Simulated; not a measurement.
Results of a calculation; reference values are marked as such.
Question: The mean radii <r> (bohr) of the occupied orbitals of an atom or ion are listed with their occupations. Code: a radial shooting solver on a logarithmic mesh with Libxc functionals. Model: scalar-relativistic Kohn-Sham, PBE, spin-polarised, spherical densities, finite nucleus; Fermi nuclear charge, rms radius of each element as measured or else 0.836 A^(1/3) + 0.57 fm.

| orbital | occ. | <r> |
|---|---|---|
| 1s up | 1 | 0.01161 |
| 1s down | 1 | 0.01161 |
| 2s up | 1 | 0.04870 |
| 2s down | 1 | 0.04870 |
| 2p up | 3 | 0.04691 |
| 2p down | 3 | 0.04691 |
| 3s up | 1 | 0.1261 |
| 3s down | 1 | 0.1261 |
| 3p up | 3 | 0.1329 |
| 3p down | 3 | 0.1329 |
| 3d up | 5 | 0.1216 |
| 3d down | 5 | 0.1216 |
| 4s up | 1 | 0.2703 |
| 4s down | 1 | 0.2703 |
| 4p up | 3 | 0.2959 |
| 4p down | 3 | 0.2959 |
| 4d up | 5 | 0.3056 |
| 4d down | 5 | 0.3056 |
| 4f up | 7 | 0.2945 |
| 4f down | 7 | 0.2945 |
| 5s up | 1 | 0.5458 |
| 5s down | 1 | 0.5458 |
| 5p up | 3 | 0.6214 |
| 5p down | 3 | 0.6213 |
| 5d up | 5 | 0.7156 |
| 5d down | 5 | 0.7155 |
| 6p up | 3 | 1.491 |
| 6p down | 3 | 1.484 |
| 5f up | 7 | 0.9998 |
| 5f down | 7 | 0.9961 |
| 7s up | 1 | 2.987 |
| 7p up | 2 | 3.933 |

Name the element and its charge. Open shells, if any, are filled with parallel spins first.

Answer: Z = 102, nobelium, charge +1: No+ in [Xe] 4f14 5d10 5f14 6p6 7s1 7p2. The 1s radius gives Z: for a bare nucleus <r> = (2 gamma + 1)/(2Z) with gamma = sqrt(1 - (Z/c)^2), 0.01145 bohr for Z = 102, and screening makes it slightly larger (0.01161 here). The occupations add up to 101, and the charge is Z minus that.

The run behind this took 0.39 s (wall time) on one thread (processor not recorded).
